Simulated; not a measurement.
Input file:

```yaml
crystal:
  periodic: [false, false, false]
  atoms:
    - { symbol: Al, position_ang: [-0.454881, -1.21642, 1.30068] }
    - { symbol: H, position_ang: [1.070731, -1.286868, 1.121456] }
    - { symbol: F, position_ang: [-1.411353, -2.408314, 0.658397] }
    - { symbol: F, position_ang: [-1.112267, -0.198883, 2.43287] }
    - { symbol: H, position_ang: [0.347602, 1.199493, -1.238954] }
    - { symbol: "N", position_ang: [-0.61539, 0.8977, -1.083773] }
    - { symbol: H, position_ang: [1.993, 0.018468, 0.061395] }
    - { symbol: F, position_ang: [2.317113, 0.704128, -0.449192] }
    - { symbol: H, position_ang: [-0.980652, 0.56638, -1.976417] }
    - { symbol: H, position_ang: [-1.154004, 1.724317, -0.826363] }
basis:
  gaussian: { orbitals: def2-SVP }
hamiltonian:
  xc: r2scan
  dispersion: d4
relax:
  f_tol: 0.03
  max_steps: 50
```

Launched with:

```bash
$ dft run input.yaml --threads 2 --pin off --max-ram 3072MiB --backend cpu --events-out ev --progress --plain --runs-dir out
```

Hardware: 2 threads of Intel(R) Xeon(R) 6975P-C (Granite Rapids) (shared host).

Question: Roughly how long does this run take, and how much memory?

Answer: 17 s, with a peak of 0.17 GiB, for 12 ionic steps.
